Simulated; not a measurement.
Start from `CC[N](C)[GaH][Cl]` and change one element to get `CCN(C)BCl`.

PBE0-D4/def2-TZVP geometries, multiplicity 1. Each molecule was computed in one conformer, which needn't be the lowest.

Scalar relativity is left out up to krypton.

```
                                          property  `CC[N](C)[GaH][Cl]`
  size of the dipole moment (B3LYP/def2-TZVPP) / D                 2.58
             HOMO–LUMO gap (B3LYP/def2-TZVPP) / eV                 5.39
           HOMO–LUMO gap (ωB97M-V/def2-TZVPP) / eV                 9.76
size of the dipole moment (ωB97M-V/def2-TZVPP) / D                 2.50
                 HOMO energy (PBE/def2-TZVPP) / eV                -5.40
              HOMO–LUMO gap (PBE0/def2-TZVPP) / eV                 5.84
```

Q: What does the change do to each property? (Estimate.)

A: the program gave:
| property | `CCN(C)BCl` | shift |
| --- | --- | --- |
| size of the dipole moment (B3LYP/def2-TZVPP) / D | 2.81 | 0.23 |
| HOMO–LUMO gap (B3LYP/def2-TZVPP) / eV | 7.16 | 1.77 |
| HOMO–LUMO gap (ωB97M-V/def2-TZVPP) / eV | 11.69 | 1.93 |
| size of the dipole moment (ωB97M-V/def2-TZVPP) / D | 2.79 | 0.29 |
| HOMO energy (PBE/def2-TZVPP) / eV | -6.13 | -0.73 |
| HOMO–LUMO gap (PBE0/def2-TZVPP) / eV | 7.60 | 1.76 |

With PBE0 the HOMO falls by 0.79 eV and the LUMO rises by 0.99 eV, so the gap widens by about 1.78 eV. PBE moves the HOMO by -0.73 eV and ωB97M-V by -0.77 eV. Dipoles are sizes alone; their direction can turn.

B3LYP here is the variant with VWN-RPA as its local correlation; programs differ in this.

Positive LUMOs are unbound, so they and the gaps depend on the basis.

Wall-clock times of runs on species here (15 atoms): PBE0-D4/def2-TZVPP single point (2 runs), 11 to 20 s each; wB97M-V/def2-TZVPP single point (2 runs), 15 to 24 s each; PBE0-D4/def2-TZVP relaxation (2 runs), 35 to 52 s each. They ran on one NVIDIA H100 GPU, with 2 threads of AMD EPYC 7R13. The hosts and some GPUs were shared, and the program was a development build.
